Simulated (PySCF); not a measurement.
C2H7AlO (SMILES [CH3][Al]([CH3])[OH]), singlet, at a GFN2-xTB geometry (such geometries of metal compounds can be far from the true shape). Base run: PySCF with MP2/6-31G**.

PySCF was given this input:
```python
from pyscf import gto, scf, mp

mol = gto.Mole()
mol.atom = '''
    Al    0.04367935   -0.01071840    0.02948782
    C    -1.44752066   -1.34195573    0.04740224
    H    -1.11874466   -2.31455965   -0.32848525
    H    -2.30192831   -1.03442102   -0.55700306
    H    -1.81385232   -1.51596260    1.06270237
    C     0.01448756    1.69360541   -1.01483942
    H     0.85812912    1.75048597   -1.70790879
    H     0.09954629    2.56465910   -0.35957311
    H    -0.89618418    1.81920068   -1.60203496
    O     1.38167833   -0.33904782    0.93276771
    H     2.14997442   -0.52757875    1.45144254
'''
mol.basis = '6-31g**'
mol.verbose = 4
mol.build()

mf = scf.RHF(mol)
mf.kernel()

pt = mp.MP2(mf, frozen=8)
pt.kernel()
print('E(MP2) = %.10f' % pt.e_tot)
```

Variants of this job, named by their change:

```json
[
 {"change": "base", "basis functions": "95", "E (Eh)": "-397.18343", "MP2 correlation (Eh)": "-0.53612", "SCF-reference HOMO (eV)": "-10.20", "SCF-reference HOMO-LUMO gap (eV)": "13.11", "SCF-reference dipole (D)": "0.94"},
 {"change": "basis = STO-3G", "basis functions": "31", "E (Eh)": "-391.94489", "MP2 correlation (Eh)": "-0.16217", "SCF-reference HOMO (eV)": "-7.48", "SCF-reference HOMO-LUMO gap (eV)": "17.39", "SCF-reference dipole (D)": "0.76"},
 {"change": "basis = pcseg-0", "basis functions": "54", "E (Eh)": "-396.26843", "MP2 correlation (Eh)": "-0.33616", "SCF-reference HOMO (eV)": "-10.39", "SCF-reference HOMO-LUMO gap (eV)": "13.74", "SCF-reference dipole (D)": "1.14"},
 {"change": "basis = 6-31G", "basis functions": "54", "E (Eh)": "-396.91328", "MP2 correlation (Eh)": "-0.33924", "SCF-reference HOMO (eV)": "-10.22", "SCF-reference HOMO-LUMO gap (eV)": "13.03", "SCF-reference dipole (D)": "0.66"},
 {"change": "basis = 6-31G*", "basis functions": "74", "E (Eh)": "-397.12095", "MP2 correlation (Eh)": "-0.49320", "SCF-reference HOMO (eV)": "-10.21", "SCF-reference HOMO-LUMO gap (eV)": "13.12", "SCF-reference dipole (D)": "0.97"},
 {"change": "basis = def2-SV(P)", "basis functions": "74", "E (Eh)": "-396.92758", "MP2 correlation (Eh)": "-0.49279", "SCF-reference HOMO (eV)": "-10.35", "SCF-reference HOMO-LUMO gap (eV)": "13.47", "SCF-reference dipole (D)": "1.07"},
 {"change": "basis = 6-31+G*", "basis functions": "90", "E (Eh)": "-397.13798", "MP2 correlation (Eh)": "-0.50158", "SCF-reference HOMO (eV)": "-10.34", "SCF-reference HOMO-LUMO gap (eV)": "11.58", "SCF-reference dipole (D)": "0.87"},
 {"change": "basis = pc-1", "basis functions": "95", "E (Eh)": "-397.15217", "MP2 correlation (Eh)": "-0.54286", "SCF-reference HOMO (eV)": "-10.37", "SCF-reference HOMO-LUMO gap (eV)": "13.14", "SCF-reference dipole (D)": "0.90"},
 {"change": "basis = cc-pVDZ", "basis functions": "95", "E (Eh)": "-397.20321", "MP2 correlation (Eh)": "-0.54641", "SCF-reference HOMO (eV)": "-10.24", "SCF-reference HOMO-LUMO gap (eV)": "13.17", "SCF-reference dipole (D)": "0.78"},
 {"change": "basis = def2-SVP", "basis functions": "95", "E (Eh)": "-397.00765", "MP2 correlation (Eh)": "-0.54293", "SCF-reference HOMO (eV)": "-10.32", "SCF-reference HOMO-LUMO gap (eV)": "13.45", "SCF-reference dipole (D)": "1.00"},
 {"change": "basis = pcseg-1", "basis functions": "95", "E (Eh)": "-397.13673", "MP2 correlation (Eh)": "-0.54221", "SCF-reference HOMO (eV)": "-10.40", "SCF-reference HOMO-LUMO gap (eV)": "12.91", "SCF-reference dipole (D)": "0.84"},
 {"change": "basis = 6-311G**", "basis functions": "122", "E (Eh)": "-397.28100", "MP2 correlation (Eh)": "-0.57800", "SCF-reference HOMO (eV)": "-10.31", "SCF-reference HOMO-LUMO gap (eV)": "12.68", "SCF-reference dipole (D)": "0.91"},
 {"change": "basis = def2-SVPD", "basis functions": "143", "E (Eh)": "-397.04962", "MP2 correlation (Eh)": "-0.57350", "SCF-reference HOMO (eV)": "-10.40", "SCF-reference HOMO-LUMO gap (eV)": "11.83", "SCF-reference dipole (D)": "0.75"}
]
```

Totals compare only among sets that treat the same electrons; sets with core potentials leave the core out.
